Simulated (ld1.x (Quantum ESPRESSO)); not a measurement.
## LDA (PZ) PAW dataset for Cm, scalar-relativistic all-electron reference.

curium (Cm), PAW, made with ld1.x (Quantum ESPRESSO) 7.5 (LDA (PZ), scalar-relativistic). Core [Xe] 4f14 5d10, reference 5f7 6s2 6p6 6d1 7s2 7p0. Waves: 6s (bound): rcut 1.70, rcutus 1.85 bohr; 7s (bound): rcut 1.70, rcutus 1.85 bohr; 6p (bound): rcut 2.20, rcutus 2.35 bohr; 7p (bound, empty): rcut 2.20, rcutus 2.35 bohr; 6d (bound): rcut 2.10, rcutus 2.30 bohr; 6d channel at 2.4 Ry: rcut 2.10, rcutus 2.30 bohr; 5f (bound): rcut 1.20, rcutus 1.40 bohr; 5f channel at -0.1 Ry: rcut 1.20, rcutus 1.40 bohr. Local part: all-electron potential smoothed inside 2.05 bohr (lloc = -2). Core correction: Bessel-smoothed model core inside 0.70 bohr. Augmentation charge: PSQ, radius 1.30 bohr.

All-electron outer shells of the reference configuration (LDA (PZ), scalar-relativistic, ld1.x):

```
shell  level (eV)  outermost node (bohr)  outermost maximum (bohr)
   5p     -247.42                   0.38                      0.65
   5d     -121.03                   0.40                      0.73
   6s      -56.28                   0.71                      1.23
   6p      -26.10                   0.82                      1.49
   5f       -6.92                   0.40                      0.91
   7s       -4.71                   1.60                      3.23
   6d       -2.18                   0.98                      2.25
   7p       -1.18                   2.06                      4.76
```

What the tests gave:

* Largest excitation error: -59 meV (all-electron minus pseudo) for 5f7 6s1 6p6 6d1 7s2 7p0, out of 7 test configurations
* Lowest eigenvalue of the overlap operator: -0.11 (p channel); it is negative, so in a basis up to 400 Ry S is not positive definite and the file is unfit for use
* Density cutoff estimated by the generator: 343 Ry

The ghost test of this file was not conclusive. Its overlap operator is not positive definite in a basis up to 400 Ry (lowest eigenvalue p -0.11), so the file is unfit for use: the generalised eigenproblem breaks down once the basis is large enough, and its test numbers describe a broken file.

Generation and tests took about 6.5 s on one core of a shared server CPU.
